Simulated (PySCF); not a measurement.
Spinor energies of Bh⁸³⁺ (bohrium, charge +83)

Start: [Ar] 3d6; 3d3/2 filled at m_j = -3/2, -1/2, +1/2, +3/2; 3d5/2 filled at m_j = +3/2, +5/2. Calculated with PySCF 2.14 in an uncontracted even-tempered set (14 s from 36 bohr⁻², ratio 2.8; 13 p from 46 bohr⁻², ratio 2.8; 8 d from 46 bohr⁻², ratio 2.8; 3 f from 150 bohr⁻², ratio 3): generalised Hartree-Fock with the X2C-1e Hamiltonian and a Gaussian nucleus; one run each with spin-orbit coupling (SO) switched off, then screened by Boettger's factors.

```
spinor shell  electrons  ε, spin-free (eV)  ε, screened SO (eV)  weight of nominal j (screened SO)  rms radius, screened SO (bohr)
       1s1/2          2          -177153.4            -176926.7                              1.000                          0.0118
       2s1/2          2           -40906.9             -40828.6                              1.000                          0.0481
       2p1/2          2           -33392.2             -39851.8                              1.000                          0.0396
       3s1/2          2           -15361.7             -15337.9                              1.000                           0.121
       3p1/2          2           -13254.1             -14939.6                              1.000                           0.114
       3p3/2          4           -13254.1             -12707.1                              1.000                           0.135
       3d3/2          4           -11964.5             -12191.5                              0.999                           0.114
       3d5/2          2           -11964.5             -11782.8                              1.000                           0.119
```

Task: Where does 2p3/2 lie, and what is the 2p spin-orbit splitting (screened SO)?

Result: At -31393.1 eV, 8458.7 eV above 2p1/2.

```tsv
quantity	spin-free	screened SO
E (hartree)	-33356.83539	-33623.17972
M_J	4	4
⟨J²⟩	20.000	20.001
⟨L²⟩	6.000	14.363
⟨S²⟩	6.000	2.854
```

Each row is a mean over spinors that exchange with the open shell spreads, by up to 58.120 eV (3p3/2).

Breit and QED terms are absent; they matter most for the inner s and p1/2 levels.

Densities and radii are taken from the X2C orbitals without a picture-change correction, which distorts them close to the nucleus.

Without spin-orbit coupling the j labels of p, d and f shells carry no meaning; the spin-free column gives the mean over the occupied spinors of each nl shell.

Cost: of two timed runs behind this, the shorter needed 5.2 s of wall time and the longer 11 s, on one thread of Intel Xeon Platinum 8375C. The hosts were shared with other jobs, which can slow a run. Work shared with other runs, such as the integrals, isn't counted.
